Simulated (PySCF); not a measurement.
How exact exchange moves a shielding

Molecule: `C[O][GeH2][S]C`, C2H8GeOS.

Structure with atom numbers: `[CH3:1][O:2][GeH2:3][S:4][CH3:5]` (H(Xn): hydrogen on atom n).

GIAO shieldings (ppm, equivalent atoms averaged) in PySCF on the PBE0-D3(BJ)/def2-SVP geometry, basis pcSseg-1, gas phase, non-relativistic:

```tsv
functional	exact exchange (%)	σ(C1)	σ(O2)	σ(Ge3)	σ(S4)
BLYP	0	120.0	299.8	1218.7	600.6
BP86	0	124.7	305.1	1227.6	624.1
PBE	0	125.4	306.1	1236.4	628.8
B3LYP	20	125.4	317.8	1273.7	635.8
mPW1PW91	25	130.5	325.1	1299.7	665.0
BHandHLYP	50	132.4	339.5	1359.7	680.6
HF	100	142.9	366.7	1501.9	748.3
```

Q: Fit each shielding as a line in the percentage of exact exchange.

A: σ(C1) = 123.3 + 0.19 x (rms 1.9 ppm); σ(O2) = 305.1 + 0.64 x (rms 2.8 ppm); σ(Ge3) = 1226.3 + 2.74 x (rms 6.0 ppm); σ(S4) = 618.5 + 1.30 x (rms 10.3 ppm). The functionals also differ in their semilocal parts, which the line can't hold; Hartree–Fock has no correlation at all.

Q: What does the line predict for PBE0 (25 %), and what does the run give?

A: σ(C1): 128.1 predicted, 131.5 computed; σ(O2): 321.1 predicted, 326.6 computed; σ(Ge3): 1294.8 predicted, 1305.7 computed; σ(S4): 651.0 predicted, 669.4 computed ppm.

Time and hardware: 7 timed runs behind this (inputs of 13 atoms) took 9.1 to 26 s of wall time each (median 16 s), on one thread of Arm Neoverse N1 or Arm Neoverse V1. Among them: HF/pcSseg-1 NMR shielding, 9.1 s; PBE0/pcSseg-1 NMR shielding, 26 s. Each time covers all that its run computed. The hosts were shared with other jobs, which can slow a run.
